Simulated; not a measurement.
Excited configurations of No I: one electron is placed in a higher orbital outside [Rn] 5f14 7s1. The ground configuration is [Rn] 5f14 7s2. Calculated with a radial shooting solver on a logarithmic mesh with Libxc functionals: scalar-relativistic Kohn-Sham, LDA (Slater exchange, Perdew-Wang correlation), spin-unpolarised, spherical densities, point nucleus. Excitation = E - E(ground); binding = E(ion) - E, where the ion is the core of charge +1; n* = 1/sqrt(2 binding) in atomic units, and the quantum defect is n - n*.

| outer orbital | excitation (eV) | binding (eV) | n* | eigenvalue (eV) | <r> (bohr) |
|---|---|---|---|---|---|
| 6d | 3.919 | 3.243 | 2.048 | -0.756 | 4.394 |
| 6f | 6.240 | 0.922 | 3.842 | -0.435 | 17.12 |
| 7p | 3.691 | 3.471 | 1.980 | -1.725 | 5.752 |
| 7d | 5.735 | 1.427 | 3.087 | -0.717 | 12.19 |
| 7f | 6.520 | 0.642 | 4.604 | -0.370 | 28.90 |

The Delta-SCF ionisation energy is 7.162 eV (NIST Atomic Spectra Database: 6.626 eV, measured). Self-interaction in the functional shifts the binding energies and quantum defects, so they are the method's values and not measured ones. Spin polarisation and multiplet splitting are left out, so open shells lie too high by an amount that depends on their filling.

Beside tabulated values, note that spin-unpolarised runs miss the spin-polarisation part of the exchange energy of open shells, and scalar-relativistic runs lack spin-orbit coupling.

Timing: 7 timed runs behind this took 0.2 to 0.25 s of wall time each (median 0.22 s), on one thread (processor not recorded).
